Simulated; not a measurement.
The same ligand exchange along the group B, Al, In.

Program: an electronic-structure code. Geometries: PBE0-D4/def2-TZVP. ΔE: electronic, gas phase. CBS: MP2 limit from def2 TZ/QZ plus the TZ coupled-cluster correction, frozen cores. This one scheme is used for every species. DFT in def2-TZVPP. B3LYP here is the variant with VWN-RPA as its local correlation; programs differ in this. def2 core potentials past Kr. For Br, In outer-core shells are correlated without core-valence functions, which leaves a few kJ/mol of doubt a bond. Scalar relativity is left out up to krypton. One conformer a species, not always the lowest.

```csv
reaction,RPA@PBE/def2-TZVPP (kJ/mol),ωB97X-V (kJ/mol),B3LYP-D4 (kJ/mol)
`CB(O)Br` + NH₃ → `CB(N)Br` + H₂O,13,13,12
`[CH3][Al]([OH])[Br]` + NH₃ → `[CH3][Al]([NH2])[Br]` + H₂O,46,47,48
`[CH3][In]([OH])[Br]` + NH₃ → `[CH3][In]([NH2])[Br]` + H₂O,22,25,26
```

Problem. Give the CCSD(T)/CBS values in the same order. (An estimate is asked.)

Solution. Computed: 9, 44, 20 kJ/mol.

Largest T1 diagnostic: 0.013, for `[CH3][In]([OH])[Br]`.

Wall times of runs on species here: PBE0-D4/def2-TZVP vibrational analysis (8 runs), 0.8 to 96 s each. They ran on 2 to 4 threads of various AMD EPYC, Arm Neoverse and Intel Xeon processors (where recorded), plus one NVIDIA H100 GPU for one of the runs. Some shared hosts and GPUs; development build.
